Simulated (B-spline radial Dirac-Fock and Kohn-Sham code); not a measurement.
# Compton profile of Rn³³⁺

System: radon as Rn³³⁺, 1s2 2s2 2p6 3s2 3p6 3d10 4s2 4p6 4d10 4f7.

The run's input, task.json:

```json
{"items": [{
  "Z": 86,
  "q": 33,
  "cfg": [[1, 0, 2], [2, 0, 2], [2, 1, 6], [3, 0, 2], [3, 1, 6], [3, 2, 10], [4, 0, 2], [4, 1, 6], [4, 2, 10], [4, 3, 7]],
  "A": 222,
  "rrms": 5.6915,
  "do": ["scatter"],
  "s": [0.0, 0.06, 0.07, 0.09, 0.11, 0.14, 0.18, 0.22, 0.28, 0.35, 0.44, 0.55, 0.69, 0.86, 1.08, 1.35, 1.69, 2.12, 2.65, 3.32, 4.16, 5.21, 6.53],
  "pz": [0, 0.1, 0.2, 0.3, 0.4, 0.5, 0.6, 0.8, 1.0, 1.2, 1.4, 1.6, 1.8, 2.0, 2.5, 3.0, 4.0, 5.0, 7.0, 10.0, 15.0, 20.0, 30.0, 40.0, 60.0, 100.0],
  "hv_scatter": [1000, 8047.8, 10000, 17479.3, 50000, 200000, 500000, 1000000]
}]}
```

Launch: `python xray_run.py task.json out`

Method: the impulse approximation on configuration-average Dirac-Fock orbitals. Computed with a radial B-spline solver. pz is in atomic units of momentum; subshell profiles are per electron, for a selection of subshells; open shells are spread over both j values by their weights.

```tsv
pz	J total	J 2s1/2	J 3d5/2	J 4d5/2	J 4f7/2
0	2.480	0.0294	0.0272	0.0621	0.0475
0.5	2.474	0.0294	0.0272	0.0621	0.0475
0.6	2.472	0.0294	0.0272	0.0621	0.0475
0.8	2.465	0.0293	0.0272	0.0621	0.0475
1	2.457	0.0293	0.0272	0.0621	0.0475
1.2	2.447	0.0293	0.0272	0.0621	0.0475
1.4	2.434	0.0292	0.0272	0.0620	0.0475
1.6	2.420	0.0291	0.0272	0.0620	0.0475
1.8	2.404	0.0291	0.0272	0.0620	0.0475
2	2.386	0.0290	0.0272	0.0619	0.0475
2.5	2.331	0.0287	0.0272	0.0617	0.0475
3	2.262	0.0285	0.0272	0.0610	0.0474
4	2.086	0.0278	0.0272	0.0579	0.0470
5	1.868	0.0269	0.0271	0.0516	0.0456
7	1.398	0.0247	0.0266	0.0323	0.0387
10	0.8710	0.0206	0.0243	0.00958	0.0227
15	0.4609	0.0135	0.0169	0.00280	0.00612
20	0.2697	0.00770	0.00939	0.00248	0.00146
30	0.1081	0.00199	0.00214	0.000764	9.78e-05
40	0.05121	0.000795	0.000469	0.000173	9.50e-06
60	0.01660	0.000683	3.15e-05	1.15e-05	< 1e-6
100	0.003733	0.000282	< 1e-6	< 1e-6	< 1e-6
```

J(0) = 2.480. The 4d5/2 subshell gives the largest part, 15 %.

Mean momentum ⟨p⟩ by subshell (a.u.): 1s1/2 98.3, 2s1/2 35.0, 2p1/2 45.7, 2p3/2 38.2, 3s1/2 17.6, 3p1/2 21.0, 3p3/2 18.7, 3d3/2 22.5, 3d5/2 21.8, 4s1/2 9.76, 4p1/2 11.0, 4p3/2 10.1, 4d3/2 11.4, 4d5/2 11.1, 4f5/2 12.3, 4f7/2 12.2.
